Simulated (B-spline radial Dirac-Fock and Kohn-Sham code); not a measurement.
# Hs⁷⁺: non-radiative channels of the 4p1/2 vacancy

System: Hs⁷⁺, configuration [Rn] 5f14 6d1 (predicted ground configuration).

The computed values come from a radial B-spline solver: independent-particle rates on relativistic LDA orbitals of the hole state (multipoles up to L = 3, Coulomb Auger matrix elements, transition energies from Dirac-Fock). Kinetic energies are configuration averages from the vacuum level; the two-hole energies are estimated from single-hole states.

| transition | kinetic energy (eV) | width (meV) | share (%) |
| --- | --- | --- | --- |
| N2-N5N6 | 42.15 | 1850 | 16.4 |
| N2-N5N7 | 73.49 | 414 | 3.7 |
| N2-N4O1 | 159.8 | 721 | 6.4 |
| N2-N4O2 | 263.7 | 625 | 5.5 |
| N2-N5O2 | 363.1 | 513 | 4.5 |
| N2-N4O3 | 428.7 | 541 | 4.8 |
| N2-N4O7 | 791.6 | 454 | 4.0 |
| N2-N6O2 | 840.3 | 451 | 4.0 |
| N2-N7O2 | 868.2 | 671 | 5.9 |
| N2-N7O4 | 1186.4 | 371 | 3.3 |

Coster-Kronig rates are the weakest part of this model and often come out 1.5 to 2.5 times too large. The listed channels hold 59 % of the non-radiative rate. Summed by principal shells, of 11.3 eV in all: NNO 62.5 %, NNN 22.6 %, NNP 7.3 %, NOO 6.4 %, NOP 1.2 %.
